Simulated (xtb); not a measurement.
xtb was given this input:
```
$ xtb mol.xyz --gfn 2 --chrg -1 --opt vtight --json

# file mol.xyz
5

O      1.66116293    -0.22212611     0.18785990
Si     0.20030681     0.01943240     0.03030628
F     -0.45163933     1.43809293    -0.31959230
F     -0.84129105    -0.42351611     1.24789820
F     -0.57425530    -0.88122353    -1.18223039
```

Problem. Predict the total energy at the end of the optimisation from xtb 6.7.1 with GFN2-xTB.

Solution. -20.4798 Eh

Problem. What is the computed HOMO-LUMO gap (GFN2-xTB)?

Solution. 9.64 eV
